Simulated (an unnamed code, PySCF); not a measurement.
Complex: CHN (SMILES C#N) (first 3 atoms) with GeH4 (SMILES [GeH4]); geometry from B3LYP-D3(BJ)/def2-TZVP, rigid monomers moved along the line of their centres of mass till H3···H8 is 3.14 Å.
(charge 0, multiplicity 1):
```xyz
8

C     -0.15556    -0.04077     0.51889
N     -0.30974     0.43186    -0.51399
H     -0.01173    -0.47753     1.48292
Ge     0.18580    -0.03005     5.62389
H     -0.46548     1.20471     4.98531
H     -0.72933    -0.60766     6.71005
H      1.55071     0.34136     6.21582
H      0.39235    -1.09682     4.53004
```

Counterpoise-corrected where a basis set is named; no monomer relaxation.

Cores are frozen in the correlated methods. Filled d and f shells under p-block atoms count as core. CBS: X⁻³ extrapolation of the correlation energy, Hartree–Fock from the larger set.

Codes used: the unnamed code with Gaussian orbitals; PySCF for the dispersion terms.

PBE/def2-TZVPPD gives -0.32 kcal/mol for the interaction energy.

Q: How do the other levels lie against it? Give each less PBE: PBE-D3(BJ)/def2-TZVPPD, r2SCAN/def2-TZVPPD, PBE0/def2-TZVPPD, wB97M-V/def2-TZVPPD, MP2/CBS(aug-cc-pVDZ, aug-cc-pVTZ), MP2/CBS(aug-cc-pVDZ, aug-cc-pVTZ) + ΔCCSD(T)/aug-cc-pVDZ.

A: PBE-D3(BJ)/def2-TZVPPD -0.25; r2SCAN/def2-TZVPPD 0.11; PBE0/def2-TZVPPD 0.04; wB97M-V/def2-TZVPPD -0.07; MP2/CBS(aug-cc-pVDZ, aug-cc-pVTZ) -0.10; MP2/CBS(aug-cc-pVDZ, aug-cc-pVTZ) + ΔCCSD(T)/aug-cc-pVDZ -0.10 kcal/mol. 2 of 6 lie above PBE; the widest gap is to PBE-D3(BJ)/def2-TZVPPD.
